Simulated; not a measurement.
Ionisation of the einsteinium ion Es+, [Rn] 5f11 7s1, to [Rn] 5f11 as the strength of local exchange is varied. All-electron calculation, scalar-relativistic Kohn-Sham, Slater X-alpha exchange (alpha = 2/3 is LDA exchange), no correlation, spin-unpolarised, spherical densities, finite nucleus; Fermi nuclear charge, rms radius 5.85 fm (estimated from 0.836 A^(1/3) + 0.57 fm). Program: a radial shooting solver on a logarithmic mesh with Libxc functionals.

alpha,E(Es+) (hartree),exchange (hartree),IE (eV),-e of the level emptied (eV),<r> of it (bohr)
0.59,-33707.8823,-453.2238,11.356,8.397 (7s),3.630
0.637,-33744.3478,-489.8921,11.611,8.650 (7s),3.592
0.667,-33767.6456,-513.3405,11.777,8.814 (7s),3.568
0.703,-33795.6256,-541.5229,11.977,9.014 (7s),3.540
0.772,-33849.3227,-595.6738,12.368,9.404 (7s),3.486
0.789,-33862.5663,-609.0425,12.465,9.502 (7s),3.473
0.877,-33931.2088,-678.4166,12.977,10.018 (7s),3.408
0.967,-34001.5629,-749.6643,13.513,10.561 (7s),3.343

NIST Atomic Spectra Database: 12.2 +/- 0.4 eV (semi-empirical). The Delta-SCF value meets it near alpha = 0.74. Spin polarisation and multiplet splitting are left out, so open shells lie too high by an amount that depends on their filling. Spin-orbit splitting is averaged out at the scalar-relativistic level.

Beside tabulated values, note that spin-unpolarised runs miss the spin-polarisation part of the exchange energy of open shells, and scalar-relativistic runs lack spin-orbit coupling.

Timing: 16 timed runs behind this took 0.13 to 0.16 s of wall time each (median 0.14 s), on one thread (processor not recorded).
